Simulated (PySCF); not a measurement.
Computed structure and properties of La(CH3)3

System: La(CH3)3 (singlet); start: displaced along the imaginary mode (C3). Method: PySCF 2.14.0, RKS PBE0, La lcecp-1-SVP with ECP46, C def2-SVP, H def2-SVP; non-relativistic Hamiltonian with scalar-relativistic core potentials where named; density fitting; no spin-orbit coupling.

Input of the relaxation:

```python
mol = gto.M(atom='''
La    -0.00000    -0.00000     0.03516
C      2.51360    -0.02340    -0.11215
H      2.95286     0.64991    -0.89427
H      2.90740     0.37536     0.86430
H      2.98738    -1.02511    -0.25000
C     -1.23653     2.18854    -0.11215
H     -2.03927     2.23229    -0.89427
H     -1.77877     2.33020     0.86430
H     -0.60592     3.09971    -0.25000
C     -1.27706    -2.16514    -0.11215
H     -0.91359    -2.88221    -0.89427
H     -1.12862    -2.70556     0.86430
H     -2.38146    -2.07460    -0.25000''',
    basis={'La': 'lcecp-1-SVP', 'C': 'def2-SVP', 'H': 'def2-SVP'},
    ecp={'La': 'lcecp-1-SVP'},
    charge=0, spin=0)
mf = dft.RKS(mol, xc='PBE0')
mf.grids.atom_grid = (50, 194)  # f atoms: unpruned, at least (60, 302)
mf = mf.density_fit()  # fitting sets: La AutoAux, C def2-universal-JKFIT, H def2-universal-JKFIT
mf.conv_tol = 1e-08; mf.max_cycle = 55
mf.kernel(dm0)  # dm0: converged density of the start geometry
# quasi-Newton relaxation in Cartesian coordinates to a largest gradient under 0.00045 Eh/bohr, steps kept in the point group
```

Run from Python with OMP_NUM_THREADS=2; the lines above give its settings. Where DIIS fails, smearing, a level shift and second-order steps follow.
It took 120 s on 2 threads of Arm Neoverse V2 (shared host), from the converged density of the start.

Course of the relaxation:

| step | energy above end (eV) | largest force component within the symmetry (eV/Å) |
| --- | --- | --- |
| 0 | 0.1932 | 0.350 |
| 1 | 0.1625 | 0.173 |
| 2 | 0.1413 | 0.189 |
| 3 | 0.1024 | 0.352 |
| 4 | 0.0902 | 0.376 |
| 5 | 0.0504 | 0.341 |
| 6 | 0.0283 | 0.356 |
| 7 | 0.0182 | 0.196 |
| 17 | 0.0033 | 0.090 |
| 18 | 0.0020 | 0.069 |
| 19 | 0.0008 | 0.063 |
| 20 | 0.0002 | 0.027 |
| 21 | 0.0001 | 0.010 |
| 22 | 0.0000 | 0.010 |
(The steps between are left out.)

Relaxed geometry (C3):

```xyz
13

La    0.0000    0.0000    0.8930
C     2.3056    0.0011   -0.0410
H     2.4028    0.7748   -0.8280
H     3.0982    0.2163    0.7042
H     2.5707   -0.9650   -0.5132
C    -1.1537    1.9961   -0.0410
H    -1.8724    1.6934   -0.8280
H    -1.7365    2.5749    0.7042
H    -0.4496    2.7088   -0.5132
C    -1.1519   -1.9972   -0.0410
H    -0.5304   -2.4683   -0.8280
H    -1.3617   -2.7913    0.7042
H    -2.1210   -1.7438   -0.5132
```

```csv
contact,Å
La1–C2 (CH3),2.488
La1–C6 (CH3),2.488
La1–C10 (CH3),2.488
```

On the finer grid (75, 302):

* HOMO: -6.05 eV
* LUMO: -1.56 eV
* Dipole about the centre of mass: 4.71 D
* Set of Mulliken populations of La1 outside the core potential: s 2.31, p 6.11, d 1.38, f 0.04
* D3(BJ) dispersion energy (not in the energies): -0.208 eV

```json
{"atom": "La1", "Mulliken (e)": "1.15", "Löwdin (e)": "0.84", "spin (e)": "0.00"}
{"atom": "C2", "Mulliken (e)": "-0.58", "Löwdin (e)": "-0.41", "spin (e)": "0.00"}
{"atom": "H3", "Mulliken (e)": "0.07", "Löwdin (e)": "0.05", "spin (e)": "0.00"}
{"atom": "H4", "Mulliken (e)": "0.05", "Löwdin (e)": "0.04", "spin (e)": "0.00"}
{"atom": "H5", "Mulliken (e)": "0.07", "Löwdin (e)": "0.04", "spin (e)": "0.00"}
{"atom": "C6", "Mulliken (e)": "-0.58", "Löwdin (e)": "-0.41", "spin (e)": "0.00"}
{"atom": "H7", "Mulliken (e)": "0.07", "Löwdin (e)": "0.05", "spin (e)": "0.00"}
{"atom": "H8", "Mulliken (e)": "0.05", "Löwdin (e)": "0.04", "spin (e)": "0.00"}
{"atom": "H9", "Mulliken (e)": "0.07", "Löwdin (e)": "0.04", "spin (e)": "0.00"}
{"atom": "C10", "Mulliken (e)": "-0.58", "Löwdin (e)": "-0.41", "spin (e)": "0.00"}
{"atom": "H11", "Mulliken (e)": "0.07", "Löwdin (e)": "0.05", "spin (e)": "0.00"}
{"atom": "H12", "Mulliken (e)": "0.05", "Löwdin (e)": "0.04", "spin (e)": "0.00"}
{"atom": "H13", "Mulliken (e)": "0.07", "Löwdin (e)": "0.04", "spin (e)": "0.00"}
```

The large-core potential holds the 4f shell empty.

On the grid (50, 194), as all that follows. Harmonic modes: a minimum within the noise of the softest modes; lowest 48 cm⁻¹ (negative: unstable), highest 3097 cm⁻¹, zero-point energy 2.674 eV.

Taking off one CH3 (charge -1, singlet; the rest: singlet) in vacuum, both parts rigid, costs 8.97 eV; the small basis without counterpoise inflates it. Most of it is the attraction of opposite charges; other ways to part are cheaper, and one spin state was tried for the rest.

Rigid scan of CH3 along the line from its metal:

| distance to C2 (Å) | energy (eV) |
| --- | --- |
| 2.19 | 0.510 |
| 2.29 | 0.200 |
| 2.39 | 0.044 |
| 2.49 | 0.000 |
| 2.59 | 0.035 |
| 2.69 | 0.127 |
| 2.89 | 0.415 |
| 3.19 | 0.959 |
| 3.59 | 1.686 |
| 4.09 | 2.456 |

One start shape was tried, so this needn't be the lowest isomer.
